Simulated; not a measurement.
The numbers below are computed, except where a source is named.
Species: Tm+. Configuration: [Xe] 4f13 6s1 (the NIST ground configuration).

Level of theory: Dirac Kohn-Sham, PBE, spin-unpolarised, spherical densities, finite nucleus; open shells fill j = l - 1/2 first; Fermi nuclear charge, rms radius 5.2256 fm (a radial shooting solver on a logarithmic mesh with Libxc functionals).

Energy parts (eV):
total: -369543.43
kinetic: 409092.96
electron-nucleus: -915487.88
Hartree: 144653.79
exchange-correlation: -7802.29

Orbitals (lengths in bohr, moments of r in powers of bohr; <r^-3> diverges for s and p1/2; r(max) is where P^2 peaks):
orbital  occ.  eigenvalue (eV)   r(max)      <r>  <r^-3>
1s1/2       2        -59209.54  0.01261  0.02001       -
2s1/2       2        -9989.511  0.07207  0.08430       -
2p1/2       2        -9523.003  0.05403  0.07008       -
2p3/2       4        -8542.835  0.06035  0.07746   12820
3s1/2       2        -2250.070   0.2035   0.2205       -
3p1/2       2        -2044.521   0.1912   0.2103       -
3p3/2       4        -1837.549   0.2043   0.2241    2813
3d3/2       4        -1486.488   0.1611   0.1973   480.3
3d5/2       6        -1441.254   0.1648   0.2016   418.0
4s1/2       2        -448.5035   0.4648   0.4978       -
4p1/2       2        -365.7987   0.4665   0.5062       -
4p3/2       4        -319.0977   0.4945   0.5381   635.0
4d3/2       4        -182.9632   0.4963   0.5652   93.01
4d5/2       6        -174.4685   0.5053   0.5765   79.44
4f5/2       6         -10.3795   0.4933   0.7947   11.76
4f7/2       7          -9.1834   0.4988   0.8170   11.15
5s1/2       2         -59.9704    1.093    1.231       -
5p1/2       2         -37.6923    1.193    1.392       -
5p3/2       4         -31.9784    1.283    1.506   75.69
5d3/2       0          -6.7386    1.929    2.747   3.261
5d5/2       0          -6.4558    2.002    2.849   2.645
6s1/2       1          -9.1637    3.109    3.587       -
6p1/2       0          -5.8185    3.896    4.520       -
6p3/2       0          -5.3822    4.168    4.805   5.992

The highest occupied level is 6s1/2 at -9.164 eV. For comparison, the ionisation energy in NIST's Atomic Spectra Database is 12.07 eV (semi-empirical). In exact Kohn-Sham theory the highest level is minus the ionisation energy, but local and semilocal functionals leave it too shallow, through self-interaction and a potential that decays too fast; potentials with the right tail come closer. The electron density at the nucleus is 9.497e+05 e/bohr^3. Summed over all electrons, <r^2> = 51.73 bohr^2, which gives a Langevin (diamagnetic) susceptibility term of -41 x 10^-6 cm^3/mol.

Beside tabulated values, note that spin-unpolarised runs miss the spin-polarisation part of the exchange energy of open shells.

The calculation behind this needed 0.22 s of wall time on one thread (processor not recorded).
